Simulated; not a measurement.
`[OH][Zn][NH]B[SiH3]` + `CO[SiH3]` → `C[O][Zn][OH]` + `[SiH3]BN[SiH3]`  (redistribution)

Isolated molecules relaxed with PBE0-D4/def2-TZVP; ΔE leaves out vibrations. CCSD(T)/CBS is the MP2 limit (def2-TZVPP, def2-QZVPP) plus CCSD(T) − MP2 in def2-TZVPP, frozen cores. Functionals use def2-TZVPP. B3LYP here is the variant with VWN-RPA as its local correlation; programs differ in this. Scalar relativity is left out up to krypton. One conformer a species, not always the lowest.

(1) Is it downhill or uphill in electronic energy at CCSD(T)/CBS, and by how much? (Estimate.)

(2) What do these levels give: PBE-D4, r2SCAN-D4, B3LYP-D4, ωB97X-V, ωB97M-V, HF/def2-TZVPP, MP2/def2-TZVPP, SCS-MP2/def2-TZVPP, HF/def2-QZVPP, HF/CBS(def2), MP2/CBS(def2), CCSD/CBS(def2)? (An estimate is asked.)

Largest T1 diagnostic among the species: 0.017.

## Answers

(1) The program gave: Uphill: ΔE = +12.9 kcal/mol.

(2) The calculation gave: PBE-D4 12.1, r2SCAN-D4 13.2, B3LYP-D4 12.1, ωB97X-V 12.5, ωB97M-V 13.4, HF/def2-TZVPP 12.3, MP2/def2-TZVPP 13.5, SCS-MP2/def2-TZVPP 13.1, HF/def2-QZVPP 11.8, HF/CBS(def2) 11.8, MP2/CBS(def2) 12.8, CCSD/CBS(def2) 12.5 kcal/mol.

In def2-TZVPP, CCSD(T) changes the Hartree–Fock value by +1.3 kcal/mol (the triples alone add +0.4 kcal/mol) and MP2 by +1.2 kcal/mol. From PBE to PBE0 (25 % exact exchange), in def2-TZVPP and without D4, ΔE moves by +0.8 kcal/mol.

Wall-clock times of runs on species here (8 to 12 atoms): PBE-D4/def2-TZVPP single point (4 runs), 1.8 to 6 s each; r2SCAN-D4/def2-TZVPP single point (4 runs), 3.3 to 10 s each; MP2/def2-QZVPP single point (2 runs), 16 to 21 s each; PBE0-D4/def2-TZVP vibrational analysis (3 runs), 80 s to 5.6 min each. They ran on 2 to 4 threads of Arm Neoverse N1 or Arm Neoverse V1 (where recorded). Some hosts were shared, and the program was a development build.
